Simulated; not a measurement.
Species: Es XV. Configuration: [Hg] 5f4 6p1. Method: scalar-relativistic Kohn-Sham, r2SCAN, spin-polarised, spherical densities, finite nucleus; open shells are filled with parallel spins first (spin-orbit coupling, left out, can overturn this in heavy ions); meta-GGA in the generalised Kohn-Sham scheme; Fermi nuclear charge, rms radius 5.85 fm (estimated from 0.836 A^(1/3) + 0.57 fm); computed with a radial shooting solver on a logarithmic mesh with Libxc functionals. Some entries of the table are withheld. Estimate them.

orbital  occ.  eigenvalue (eV)  <r^2> (bohr^2)  <r> (bohr)
1s up       1        -139403.8       0.0002114     0.01220
1s down     1        -139403.7       0.0002114     0.01220
2s up       1        -27082.89        0.003124     0.05114
2s down     1        -27082.86        0.003124     0.05114
2p up       3        -21919.83        0.002917     0.04873
2p down     3        -21919.74        0.002917     0.04873
3s up       1        -7211.523         0.02003      0.1321
3s down     1        -7210.264         0.02002      0.1321
3p up       3        -5798.149         0.02217      0.1381
3p down     3        -5796.802         0.02217      0.1381
3d up       5        -4704.316         0.01862      0.1263
3d down     5        -4703.264         0.01861      0.1262
4s up       1        -2116.852         0.09083      0.2838
4s down     1        -2116.213         0.09087      0.2839
4p up       3        -1654.741          0.1081      0.3086
4p down     3        -1654.314          0.1081      0.3087
4d up       5        -1235.770          0.1170      0.3191
4d down     5        -1235.214          0.1169      0.3190
4f up       7        -810.7909          0.1111      0.3093
4f down     7        -809.6772          0.1110      0.3092
5s up       1        -685.2216          0.3701      0.5759
5s down     1        -681.6587          0.3684      0.5745
5p up       3        -536.2803          0.4676      0.6464
5p down     3        -531.7359          0.4653      0.6447
5d up       5        -389.2958          0.5998         (1)
5d down     5        -384.0028          0.5965         (2)
6s up       1              (3)           1.368       1.111
6s down     1              (4)           1.372       1.113
5f up       4        -246.9159          0.8729      0.8741
5f down     0        -240.9152          0.8684      0.8714
6p up       1        -236.0630           1.755       1.259
6p down     0        -230.2793           1.766       1.263

Answer. 
(1) 5d up <r> (bohr): 0.7294
(2) 5d down <r> (bohr): 0.7272
(3) 6s up eigenvalue (eV): -285.9369
(4) 6s down eigenvalue (eV): -280.0530

The calculation behind this took 0.41 s of wall time on one thread (processor not recorded).
